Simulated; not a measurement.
Cartesian coordinates (Å):
```xyz
34

Al     1.8045    -1.1817    -0.8074
P      0.5270    -2.0703     1.0421
P      0.3046     0.3061    -1.9727
P      3.0869     0.5658     0.5693
Al    -0.3085    -3.3201    -0.8523
Al    -0.9546    -0.9596    -3.6652
Al    -0.8006    -0.8040     2.5295
Al    -1.1910     1.7984    -0.8075
Al     2.1848     2.1963     2.0640
P     -2.1023    -2.1131    -1.8451
P     -2.0736     0.5166     1.0418
P      0.7893     0.7938     3.4647
P      0.5504     3.0897     0.5683
Al    -3.3188    -0.3254    -0.8528
H      3.1630    -1.7946    -1.3847
H      1.3717    -2.9568     1.7831
H      1.1933     1.1994    -2.6568
H      4.1019    -0.1262     1.3083
H      3.9756     1.3357    -0.2534
H      0.9498    -2.7062    -1.7576
H     -0.4270    -4.9052    -0.7145
H      0.0490    -1.9482    -4.4340
H     -1.9470     0.0394    -4.4349
H     -1.5567    -1.5640     3.7112
H     -1.8109     3.1537    -1.3849
H      3.1418     3.1584     2.9068
H     -3.0543    -3.0703    -2.3178
H     -2.9643     1.3571     1.7825
H      0.1151     1.6458     4.3970
H      1.6451     0.1231     4.3961
H     -0.1456     4.1030     1.3059
H      1.3167     3.9801    -0.2557
H     -2.7113     0.9359    -1.7581
H     -4.9034    -0.4521    -0.7151
```
Charge 0, multiplicity 1.

Question: Estimate the LUMO, total energy, HOMO–LUMO gap, vertical ionisation energy (Delta-SCF), dipole moment and HOMO that PBE-D3(BJ)/def2-SVP returns for this input.

Answer: 
```
Quantity                                        Value
--------------------------------------  -------------
LUMO                                         -1.97 eV
total energy                            -111444.29 eV
HOMO–LUMO gap                                 4.17 eV
vertical ionisation energy (Delta-SCF)        7.79 eV
dipole moment                               1.553 e·Å
HOMO                                         -6.14 eV
```
